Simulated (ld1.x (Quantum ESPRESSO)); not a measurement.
Mo: PAW pseudisation with PBE, scalar-relativistic reference atom.

ld1.x (Quantum ESPRESSO) 7.5 was run on this input:

```
&input
   title='Mo', zed=42., rel=1, dft='PBE', iswitch=3,
   config='[Kr] 4d5 5s0.5 5p0.5',
   nld=3, rlderiv=3.40, eminld=-2.0, emaxld=5.0, deld=0.02
 /
 &inputp
   pseudotype=3, lpaw=.true., tm=.true., lloc=-1, rcloc=2.45,
   nlcc=.true., new_core_ps=.true.,
   which_augfun='PSQ', rmatch_augfun_nc=.true.,
   file_pseudopw='Mo.UPF', file_wfcaegen='ae.wfc', file_wfcncgen='nc.wfc', file_beta='beta', file_chi='chi', file_wfcusgen='us.wfc'
 /
6
5S  1  0   0.50   0.00  2.35  3.10  0.0
5S  1  0   0.00   0.90  2.35  3.10  0.0
5P  2  1   0.50   0.00  2.30  3.15  0.0
5P  2  1   0.00   1.55  2.30  3.15  0.0
4D  3  2   5.00   0.00  2.10  2.45  0.0
4D  3  2   0.00   1.80  2.10  2.45  0.0
 &test
   configts(1)='4d5 5s0.5 5p0.5'
 /
```

Command:

```bash
ld1.x < Mo.in > Mo.out
```

Resulting log (shortened: banner, matrices, multipoles, cross overlaps and the repeated all-electron block are left out):

```
[... start of the log left out ...]
     s(4D/4D) =  1.000000  <r> =   1.9732  <r2> =    4.9093  r(max) =   1.3838
     s(5S/5S) =  1.000000  <r> =   3.5488  <r2> =   14.5162  r(max) =   2.9295
     s(5P/5P) =  1.000000  <r> =   5.2699  <r2> =   32.9171  r(max) =   4.0545

     ------------------------ End of All-electron run ------------------------

     --------------------- Generating PAW atomic setup --------------------

      Generating local potential from pseudized AE potential:
      Matching radius rcloc =   2.4500

      Local pseudo, rcloc= 2.429 Estimated cut-off energy=     4.20 Ry

      Computing core charge for nlcc:

       r > 1.44 : true rho core
      Core charge pseudized with two Bessel functions
      Integrated core pseudo-charge :  11.99
      Wfc-us  5S rcutus= 3.118  Estimated cut-off energy=     4.67 Ry
      Wfc-us  5S rcutus= 3.118  Estimated cut-off energy=     7.52 Ry
      Wfc-us  5P rcutus= 3.118  Estimated cut-off energy=     7.35 Ry
      Wfc-us  5P rcutus= 3.118  Estimated cut-off energy=    10.69 Ry
      Wfc-us  4D rcutus= 2.429  Estimated cut-off energy=    19.68 Ry
      Wfc-us  4D rcutus= 2.429  Estimated cut-off energy=    36.60 Ry

     Required augmentation: PSQ   radius:    3.150000

     Q pseudized with Bessel functions
     Expected ecutrho=      98.6626 due to l1=  2   l2=  2

 %%%%%%%%%%%%%%%%%%%%%%%%%%%%%%%%%%%%%%%%%%%%%%%%%%%%%%%%%%%%%%%%%%%%%%%%%%%%%%
     Error in routine new_paw_hamiltonian (1):
     negative rho
 %%%%%%%%%%%%%%%%%%%%%%%%%%%%%%%%%%%%%%%%%%%%%%%%%%%%%%%%%%%%%%%%%%%%%%%%%%%%%%

     stopping ...
```

The run stopped because the spherical valence density built from the smooth waves and the augmentation charge turned negative at some radius.

The run took about 0.22 s on one core of a shared server CPU.
